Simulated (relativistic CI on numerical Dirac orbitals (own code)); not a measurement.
**Sg82+: q coefficients and field-shift factors**

Computed by Dirac-Coulomb-Breit CI, separate exchange-only KLI orbitals for each configuration, derivatives by finite differences, unscaled Slater integrals, QED left out (own radial code, finite nucleus).

Configuration list (outside the closed core [Ne]): 3s2 3p6 3d6, 3s2 3p5 3d7, 3s2 3p4 3d8, 3s 3p6 3d7, 3p6 3d8, 3s 3p5 3d8, 3s2 3p6 3d5 4s, 3s2 3p6 3d5 4p. Levels of other configurations are missing.

With x = (α/α₀)² − 1 an excitation energy changes as ω = ω₀ + qx; K = 2q/ω₀ is the relative enhancement. Terms are leading LS components, so labels can repeat. The field-shift factor is F = δν/δ⟨r²⟩ for the transition from the lowest level.

Lowest level 3s2 3p6 3d6 3F_4.

| Level | ω₀ (cm⁻¹) | q (cm⁻¹) | F (GHz/fm²) |
| --- | --- | --- | --- |
| 3s2 3p6 3d6 3P_2 | 117991 | 26550 | 0.113 |
| 3s2 3p6 3d6 3P_0 | 395898 | 71120 | 20.2 |
| 3s2 3p6 3d6 5D_4 | 2983771 | 3.2e+06 | 563 |
| 3s2 3p6 3d6 5D_3 | 2992310 | 3.223e+06 | 563 |
| 3s2 3p6 3d6 3H_6 | 3056770 | 3.144e+06 | 563 |
| 3s2 3p6 3d6 5D_1 | 3064167 | 3.24e+06 | 566 |
| 3s2 3p6 3d6 3G_5 | 3069996 | 3.169e+06 | 563 |
| 3s2 3p6 3d6 3F_2 | 3185247 | 3.213e+06 | 562 |
| 3s2 3p6 3d6 3D_3 | 3201458 | 3.201e+06 | 567 |
| 3s2 3p6 3d6 3P_0 | 3310155 | 3.21e+06 | 568 |
| 3s2 3p6 3d6 1G_4 | 3387922 | 3.207e+06 | 577 |
| 3s2 3p6 3d6 3F_3 | 3416649 | 3.222e+06 | 576 |
| 3s2 3p6 3d6 3P_1 | 3423119 | 3.256e+06 | 577 |
| 3s2 3p6 3d6 1D_2 | 3427660 | 3.241e+06 | 577 |
| 3s2 3p6 3d6 5D_2 | 6042184 | 6.447e+06 | 1120 |
| 3s2 3p6 3d6 5D_0 | 6074423 | 6.451e+06 | 1130 |
| 3s2 3p6 3d6 3H_4 | 6089817 | 6.405e+06 | 1130 |
| 3s2 3p6 3d6 5D_3 | 6135344 | 6.421e+06 | 1130 |
| 3s2 3p6 3d6 3H_5 | 6135895 | 6.382e+06 | 1130 |
| 3s2 3p6 3d6 1I_6 | 6157451 | 6.348e+06 | 1130 |
| 3s2 3p6 3d6 3F_3 | 6247249 | 6.417e+06 | 1130 |
| 3s2 3p6 3d6 3D_1 | 6265211 | 6.429e+06 | 1130 |
| 3s2 3p6 3d6 1G_4 | 6269794 | 6.384e+06 | 1130 |

At this charge energies of transitions that change n are usually good to better than 1 %, and those within a shell (Δn = 0) to a few per cent.

Q: Which transition from the lowest level has the largest |K|?

A: 3s2 3p6 3d6 5D_3 at 2992310 cm⁻¹, K = 2.15.
